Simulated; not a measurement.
Yb I, 70 electrons, occupied as [Xe] 4f13 5d1 6s2 (not the ground configuration).

All-electron calculation, scalar-relativistic Kohn-Sham, PBEsol, spin-unpolarised, spherical densities, finite nucleus; Fermi nuclear charge, rms radius 5.3108 fm. Program: a radial shooting solver on a logarithmic mesh with Libxc functionals.

Energy parts (eV):
total: -382417.64
kinetic: 416608.59
electron-nucleus: -940937.69
Hartree: 149747.75
exchange-correlation: -7836.28

Orbitals (lengths in bohr, moments of r in powers of bohr; r(max) is where P^2 peaks):
| orbital | occ. | eigenvalue (eV) | <r^4> | r(max) |
|---|---|---|---|---|
| 1s | 2 | -61210.30 | 7.564e-07 | 0.01238 |
| 2s | 2 | -10377.60 | 0.0001163 | 0.07061 |
| 2p | 6 | -9149.783 | 0.00008924 | 0.05757 |
| 3s | 2 | -2345.263 | 0.004350 | 0.1995 |
| 3p | 6 | -1975.020 | 0.004617 | 0.1966 |
| 3d | 10 | -1523.492 | 0.003599 | 0.1603 |
| 4s | 2 | -467.2884 | 0.1049 | 0.4551 |
| 4p | 6 | -345.5863 | 0.1394 | 0.4762 |
| 4d | 10 | -185.2728 | 0.2144 | 0.4906 |
| 4f | 13 | -9.6454 | 1.678 | 0.4800 |
| 5s | 2 | -59.3474 | 3.834 | 1.062 |
| 5p | 6 | -31.0410 | 8.307 | 1.215 |
| 5d | 1 | -1.8813 | 275.0 | 1.854 |
| 6s | 2 | -4.5905 | 381.5 | 3.102 |

The highest occupied level is 5d at -1.881 eV. Summed over all electrons, <r^2> = 74.81 bohr^2, which gives a Langevin (diamagnetic) susceptibility term of -59.3 x 10^-6 cm^3/mol.

Time and hardware: the run behind this took 0.16 s of wall time on one thread (processor not recorded).
